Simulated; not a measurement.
The numbers below are computed, except where a source is named.
Eu II, configuration [Xe] 4f7 6s1.

Code: a radial shooting solver on a logarithmic mesh with Libxc functionals. Model: scalar-relativistic Kohn-Sham, exchange-only LDA, spin-polarised, spherical densities, finite nucleus; open shells are filled with parallel spins first (spin-orbit coupling, left out, can overturn this in heavy ions); Fermi nuclear charge, rms radius 5.1115 fm.

Energy parts (hartree):
part                   energy
total             -10829.8324
kinetic            11602.7501
electron-nucleus  -26401.2427
Hartree             4197.2332
exchange            -228.5731

Orbitals (lengths in bohr, moments of r in powers of bohr; <r^-3> diverges for s and p1/2):
orbital  occ.  eigenvalue (hartree)   <1/r>  <r^-3>      <r>
1s up       1             -1775.680   70.15       -  0.02234
1s down     1             -1775.680   70.15       -  0.02234
2s up       1             -291.7299   16.26       -  0.09519
2s down     1             -291.7267   16.26       -  0.09518
2p up       3             -260.0811   15.23   10770  0.08392
2p down     3             -260.0788   15.23   10770  0.08392
3s up       1             -64.31000   5.952       -   0.2500
3s down     1             -64.21770   5.958       -   0.2498
3p up       3             -54.45675   5.607    2240   0.2484
3p down     3             -54.36521   5.613    2245   0.2481
3d up       5             -41.23300   5.323   303.4   0.2262
3d down     5             -41.16151   5.329   304.2   0.2259
4s up       1             -12.94634   2.507       -   0.5667
4s down     1             -12.72674   2.508       -   0.5665
4p up       3              -9.70382   2.305   498.3   0.6001
4p down     3              -9.48455   2.305   498.1   0.6001
4d up       5              -5.18338   2.025   56.02   0.6550
4d down     5              -4.96579   2.023   55.91   0.6557
4f up       7              -0.34004   1.420   6.894   0.9544
4f down     0              -0.15061   1.351   6.381    1.056
5s up       1              -1.86930  0.9662       -    1.374
5s down     1              -1.73691  0.9470       -    1.397
5p up       3              -1.09325  0.8081   66.49    1.621
5p down     3              -0.98791  0.7872   61.90    1.655
5d up       0              -0.25394  0.4559   2.529    2.870
5d down     0              -0.18067  0.4485   2.372    2.916
6s up       1              -0.31419  0.3259       -    3.841
6s down     0              -0.23544  0.3223       -    3.942
6p up       0              -0.19532  0.2558   6.093    4.871
6p down     0              -0.12536  0.2272   4.654    5.571

The highest occupied level is 6s up at -8.550 eV. The density falls to 0.001 e/bohr^3 at r = 4.51 bohr.

The run behind this took 0.29 s on one thread (processor not recorded).
